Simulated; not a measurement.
Trend from Hf to Rn: ionisation energy by Delta-SCF between NIST ground configurations, and size. Calculated with a radial shooting solver on a logarithmic mesh with Libxc functionals: non-relativistic Kohn-Sham, r2SCAN, spin-unpolarised, spherical densities, point nucleus; meta-GGA in the generalised Kohn-Sham scheme.

| species | configuration | configuration of the ion | IE (eV) | NIST (eV) | kind | outermost | <r> outermost (bohr) | r at 0.001 e/bohr^3 (bohr) |
|---|---|---|---|---|---|---|---|---|
| Hf | [Xe] 4f14 5d2 6s2 | [Xe] 4f14 5d1 6s2 | 7.667 | 6.825 | exp. | 6s | 3.81 | 5.14 |
| Ta | [Xe] 4f14 5d3 6s2 | [Xe] 4f14 5d3 6s1 | 7.435 | 7.550 | exp. | 6s | 3.66 | 5.04 |
| W | [Xe] 4f14 5d4 6s2 | [Xe] 4f14 5d4 6s1 | 7.701 | 7.864 | exp. | 6s | 3.53 | 4.95 |
| Re | [Xe] 4f14 5d5 6s2 | [Xe] 4f14 5d5 6s1 | 7.924 | 7.834 | exp. | 6s | 3.43 | 4.86 |
| Os | [Xe] 4f14 5d6 6s2 | [Xe] 4f14 5d6 6s1 | 8.117 | 8.438 | exp. | 6s | 3.35 | 4.79 |
| Ir | [Xe] 4f14 5d7 6s2 | [Xe] 4f14 5d7 6s1 | 8.286 | 8.967 | exp. | 6s | 3.27 | 4.72 |
| Pt | [Xe] 4f14 5d9 6s1 | [Xe] 4f14 5d9 | 6.895 | 8.959 | exp. | 6s | 3.42 | 4.44 |
| Au | [Xe] 4f14 5d10 6s1 | [Xe] 4f14 5d10 | 6.964 | 9.226 | exp. | 6s | 3.37 | 4.38 |
| Hg | [Hg] | [Xe] 4f14 5d10 6s1 | 8.696 | 10.438 | exp. | 6s | 3.10 | 4.55 |
| Tl | [Hg] 6p1 | [Hg] | 5.198 | 6.108 | exp. | 6p | 3.79 | 4.80 |
| Pb | [Hg] 6p2 | [Hg] 6p1 | 6.742 | 7.417 | exp. | 6p | 3.38 | 4.90 |
| Bi | [Hg] 6p3 | [Hg] 6p2 | 8.144 | 7.286 | exp. | 6p | 3.09 | 4.88 |
| Po | [Hg] 6p4 | [Hg] 6p3 | 9.488 | 8.418 | exp. | 6p | 2.86 | 4.81 |
| At | [Hg] 6p5 | [Hg] 6p4 | 10.806 | 9.318 | exp. | 6p | 2.68 | 4.72 |
| Rn | [Rn] | [Hg] 6p5 | 12.112 | 10.749 | exp. | 6p | 2.52 | 4.62 |

Reference values: NIST Atomic Spectra Database (exp. = measured, semi-emp. = semi-empirical, theory = theoretical value adopted there). Relativity is left out here, which matters for elements this heavy. Spin polarisation and multiplet splitting are left out, so open shells lie too high by an amount that depends on their filling.

Beside tabulated values, note that spin-unpolarised runs miss the spin-polarisation part of the exchange energy of open shells.

Run times: 30 timed runs behind this took 0.09 to 0.12 s of wall time each (median 0.11 s), on one thread (processor not recorded).
